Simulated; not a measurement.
CH8AlNSi can be A, `N[CH]([AlH2])[SiH3]`, or B, `[NH2][AlH][CH2][SiH3]`.

Calculated with an electronic-structure code (gas phase, PBE0-D4/def2-TZVP geometries, no zero-point term in ΔE). CBS: MP2 limit from def2 TZ/QZ plus the TZ coupled-cluster correction, frozen cores. Functionals use def2-TZVPP. B3LYP here is the variant with VWN-RPA as its local correlation; programs differ in this. One conformer a species, not always the lowest.

(1) Which is lower in electronic energy at CCSD(T)/CBS, and by how much? (Estimate.)

(2) Give E(B) − E(A) in kJ/mol with PBE0-D4, ωB97M-V, HF/def2-TZVPP, CCSD(T)/def2-TZVPP, B3LYP-D4, PBE-D4, r2SCAN-D4. (An estimate is asked.)

Largest T1 diagnostic: 0.011.

Results:

(1) The program gave: B, by 215.0 kJ/mol.

(2) The program gave: PBE0-D4 -205.9, ωB97M-V -210.9, HF/def2-TZVPP -214.7, CCSD(T)/def2-TZVPP -213.7, B3LYP-D4 -210.1, PBE-D4 -202.2, r2SCAN-D4 -217.2. None reverses the order clearly.

From PBE to PBE0 (25 % exact exchange), in def2-TZVPP and without D4, E(B) − E(A) moves by −3.4 kJ/mol.

Wall times of runs on species here (12 atoms): PBE-D4/def2-TZVPP single point (2 runs), 3 to 3.1 s each; PBE0-D4/def2-TZVP vibrational analysis, 2.4 min. They ran on 4 threads of Arm Neoverse V1 or virtual AMD Turin. The hosts were shared, and the program was a development build.
